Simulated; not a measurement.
Spin states of SnH4, started from a rough parent molecule geometry. Each multiplicity (1, 3) was relaxed separately, from its own PBE0/def2-TZVP with def2 ECPs geometry; that of the singlet:

```xyz
5

Sn     0.0000     0.0000     0.0000
H     -1.1238     1.1647    -0.5325
H      0.2626    -1.1427    -1.2363
H     -0.6109    -0.7877     1.3818
H      1.4720     0.7658     0.3870
```

Charge 0. Energies are electronic, without zero-point terms. Runs at multiplicity 5 are not shown (unconverged, doubtful or too high), so this orders the listed states alone. The multiplicity alone is fixed; the spatial state is the one that the search reached.

Results with frozen-core CCSD(T)/def2-TZVP with def2 ECPs (unrestricted):

```tsv
state	ΔE (kcal/mol)	<S²> of the reference	point group	bonding	Hessian
singlet	0.0	0.00	Td	same bonds, tetrahedral	minimum
triplet	77.6	2.00	C3v	separated H3Sn + H (closest contact H···H 4.8 Å)	very flat minimum (lowest mode 14 cm⁻¹; its symmetry is not resolved)
```

- singlet: distances Sn1–H2 1.697 Å, Sn1–H3 1.697 Å, Sn1–H4 1.697 Å, Sn1–H5 1.697 Å; angles at Sn1 109, 109, 109, 109, 109, 109°.
- triplet: distances Sn1–H2 1.705 Å, Sn1–H3 1.705 Å, Sn1–H4 1.705 Å; angles at Sn1 110, 110, 110°.

Frozen orbitals beyond the core potentials: 4. Spin–orbit coupling is left out, which matters for heavy atoms.
triplet: Which piece holds the spin is not read from the run.
triplet: Distances between the pieces and their soft modes are only loosely converged.
